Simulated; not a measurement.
Basis sets compared for GeH3(NHEt) (C₂H₉GeN). Charge 0, multiplicity 1. Geometry PBE-D4/def2-SVP. The program on 2 threads of Intel Xeon Platinum 8259CL on a shared host; times are rough, and most runs start from earlier orbitals.

```xyz
13

C     0.0223    0.6534   -0.4513
C    -0.2341    2.0069    0.2099
Ge    0.0398   -2.1855   -0.0037
N     0.1114   -0.4143    0.5402
H     0.1862   -3.0460    1.2768
H    -1.3490   -2.3963   -0.6624
H     1.1412   -2.5992   -1.0376
H     0.8645   -0.2377    1.2159
H     0.9276    0.7323   -1.1088
H    -0.8222    0.4150   -1.1371
H    -1.1576    1.9731    0.8226
H    -0.3361    2.8120   -0.5460
H     0.6061    2.2863    0.8815
```

Another isomer (singlet) lies 0.25 eV lower at PBE0-D4/def2-TZVP; other spin states weren't run for this one.

Binding counts from free atoms (C triplet, Ge triplet, N quartet, H doublet) in the same basis, without a counterpoise term.

| level | functions | energy (Eh) | HOMO (eV) | LUMO (eV) | binding per atom (eV) | wall time |
| --- | --- | --- | --- | --- | --- | --- |
| PBE-D4/def2-SVP | 119 | -2212.5125 | -5.10 | 0.05 | 3.59 | 2.3 s |
| PBE0-D4/def2-SVP | 119 | -2212.5931 | -6.51 | 0.91 | 3.55 | 3 s |

Question: Estimate the rows for PBE-D4/def2-TZVP (with forces), PBE0-D4/def2-TZVP.

Answer: 
```tsv
level	functions	energy (Eh)	HOMO (eV)	LUMO (eV)	binding per atom (eV)	wall time
PBE-D4/def2-TZVP (with forces)	195	-2212.9270	-5.29	-0.29	3.57	3.9 s
PBE0-D4/def2-TZVP	195	-2213.0027	-6.65	0.54	3.52	4.3 s
```
